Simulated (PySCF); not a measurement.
**Core levels of SMILES C=CO/C=C\I, C₄H₅IO**

Atoms are numbered as in `[CH2:1]=[CH:2][O:3]/[CH:4]=[CH:5]\[I:6]`. Hydrogens are named by the atom that carries them. Ha(C1) is cis to O3; Hb(C1) is trans to O3.

Calculated values (PySCF 2.14.0): core levels, PBE0/pcJ-1 (dyall-v2z on I), gas phase, Gaussian nuclear model, PBE0-D3(BJ)/def2-SVP geometry.

Spinor energies are not binding energies: they lack relaxation and carry the functional's self-interaction error, while the splittings of deep shells compare well with spectra.

Question: List the spinor energies −ε of I6 between 25 eV and 9 keV with their spin–orbit splittings (spin–orbit X2C-1e with SNSO screening).

Answer: 
| shell | −ε (eV) | splitting (eV) |
| --- | --- | --- |
| 2s | 5126.0 |  |
| 2p1/2 | 4805.9 | 298.19 |
| 2p3/2 | 4507.7 |  |
| 3s | 1045.0 |  |
| 3p1/2 | 912.5 | 56.70 |
| 3p3/2 | 855.8 |  |
| 3d3/2 | 623.1 | 11.76 |
| 3d5/2 | 611.3 |  |
| 4s | 187.49 |  |
| 4p1/2 | 140.68 | 11.09 |
| 4p3/2 | 129.59 |  |
| 4d3/2 | 53.90 | 1.76 |
| 4d5/2 | 52.13 |  |

Question: What binding energies does ΔSCF with one localised hole give?

Answer: 
| atom | line | binding energy (eV) | −ε less binding energy (eV) | partner line (eV) |
| --- | --- | --- | --- | --- |
| I6 | 3d5/2 | 623.74 | -12.40 | 3d3/2 635.50 |

−ε falls short of the binding energy where the functional's self-interaction lifts the orbital by more than relaxation lowers the ion. The partner line adds the orbital splitting. Absolute values are off by a few eV, shifts between compounds are better.

Timing: the PySCF run behind this (11 atoms in its input) took 72 s of wall time on one thread of AMD EPYC 9B45, with a peak memory of 1.5 GiB. The host was shared, so the time is rough.
